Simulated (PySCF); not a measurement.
## Heavy-atom effects in SMILES [O+]#[C-]->[Mo](<-[C-]#[O+])(<-[C-]#[O+])(<-[C-]#[O+])(<-[C-]#[O+])<-[CH-]=[OH+], C$_{6}$H$_{2}$MoO$_{6}$

Cartesian coordinates in Å; atom numbers follow the order of the lines, from 1:
```xyz
15

Mo   -0.0423   -0.0515   -0.4273
C    -0.0256   -0.0618    1.6590
O     0.6441    0.7508    2.4444
H    -0.6096   -0.7906    2.2632
H     0.4999    0.5609    3.3838
C    -0.0771   -0.0808   -2.4929
O    -0.0934   -0.0942   -3.6364
C     2.0089   -0.0126   -0.4293
O     3.1512    0.0250   -0.4113
C    -2.0895   -0.0572   -0.3884
O    -3.2335   -0.0650   -0.3620
C    -0.0040    1.9971   -0.4081
O     0.0189    3.1399   -0.3898
C    -0.0760   -2.0959   -0.3937
O    -0.1048   -3.2399   -0.3670
```

Method: GIAO shieldings at PBE0/pcSseg-1 (x2c-TZVPall-2c with s functions decontracted on Mo), no solvent, finite nuclei, structure from PBE0-D3(BJ)/def2-SVP; PySCF 2.14 with density-fitted X2C routines.

Equivalent atoms are averaged.

Isotropic shieldings, SFX2C-1e:
```csv
atoms,σ (ppm)
Mo1,990
O3,-35.9
O7,-140.3
O9/O11/O13/O15,-91.4
C2,-171.7
C6,-46.4
C8/C10/C12/C14,-35.0
H4,18.35
H5,21.76
```

Q: Give the shieldings of the two-component calculation and the changes.

A: 
```
         atoms  place against the nearest atom past Zn  spin change  σ, full (ppm)
           Mo1                                  itself         +447           1437
            O3                            2 bonds away         -1.1          -37.0
            O7                            2 bonds away         +0.9         -139.4
O9/O11/O13/O15                            2 bonds away         +0.7          -90.7
            C2                                  bonded         +5.4         -166.3
            C6                                  bonded         +5.5          -40.9
C8/C10/C12/C14                                  bonded         +4.4          -30.6
            H4                            2 bonds away        -0.75          17.60
            H5                            3 bonds away        -0.21          21.54
```

Spin change: spin–orbit X2C less spin-free X2C; at a heavy nucleus it also holds the spin-dependent field terms, which shield all compounds of the element alike (a few ppm at F already). Among H and C the largest spin change is at C6 (bonded): shielded by 5.5 ppm, so its chemical shift falls against a spin-free estimate.

Q: How much does spin–orbit coupling lower the total energy, and what happens to the HOMO–LUMO gap?

A: With screened-nuclear spin–orbit coupling the energy falls by 7.2 eV, nearly all of it in the cores of the heavy atoms; the gap goes from 4.15 to 4.14 eV.

Cost: of two timed runs behind this (inputs of 15 atoms), the shorter took 3.1 min of wall time and the longer 10 min, on one thread of Intel Xeon Platinum 8488C. The hosts were shared with other jobs.
